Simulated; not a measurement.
Trial structure: Cl3Cu3, start arrangement: ladder, atoms in the order Cu-Cl-Cu-Cl-Cu-Cl.

```xyz
6

Cu    -1.1616    -2.3232     0.0000
Cl     1.1616    -2.3232     0.0000
Cu     1.1616     0.0000     0.0000
Cl    -1.1616     0.0000     0.0000
Cu    -1.1616     2.3232     0.0000
Cl     1.1616     2.3232     0.0000
```
Charge 0, spin multiplicity 1.

Question: Where does a relaxation with PBE0-D3(BJ)/def2-TZVP, restricted take it?

Answer: After 10 energy evaluations the energy has fallen by 2.36 eV and the atoms rearrange to a network that is planar, 9 bonds (3 Cl with 2 neighbours, 3 Cu with 4 neighbours). Against the start: No longer counted as bonds: Cu3–Cl4 (2.32 → 4.01 Å). Newly counted as bonds: Cu1–Cu3 (3.29 → 2.62 Å), Cu1–Cu5 (4.65 → 2.62 Å), Cu3–Cu5 (3.29 → 2.62 Å). The end point (D3h): minimum.

Final geometry:
```xyz
6

Cu    -0.7569    -1.3110     0.0000
Cl     1.2480    -2.1616     0.0000
Cu     1.5133     0.0000     0.0000
Cl    -2.4955     0.0000     0.0000
Cu    -0.7569     1.3110     0.0000
Cl     1.2480     2.1616     0.0000
```

Bonds are judged by distance (1.2 times the sum of covalent radii, 1.32 for bridging hydrogen, 1.5 where pieces are held stiffly; atoms across a flat four-ring of two O, N, S or halogen bridges, and doubly bridged s-block atoms, are not joined).
